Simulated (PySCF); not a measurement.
Positional isomers: butadiene amino+boryl. Isolated molecules, 0 K electronic values unless said otherwise. One relaxed conformer stands for each flexible species; it need not be the lowest. Strings in code marks are SMILES.

Computed with PBE0-D4/def2-TZVP (PySCF). All candidates: neutral, multiplicity 1. Excitations are Tamm–Dancoff values on a coarser integration grid. The basis has no diffuse functions, so Rydberg states are missing or too high.

```json
{
  "HOMO–LUMO gap": "4.16 eV",
  "T1 excitation (TDA)": "2.47 eV",
  "HOMO": "-6.15 eV"
}
```

### Question
Say which member has these values.
(A) `B/C=C(/N)C=C`
(B) `B/C(C=C)=C\N`
(C) `BC(=C)C(=C)N`
(D) `B/C=C/C=C/N`

### Answer
C, `BC(=C)C(=C)N`. The others give `B/C=C/C=C/N`: 4.48 eV, 2.44 eV, -5.98 eV; `B/C(C=C)=C\N`: 4.35 eV, 2.42 eV, -5.77 eV; `B/C=C(/N)C=C`: 4.82 eV, 2.69 eV, -6.55 eV
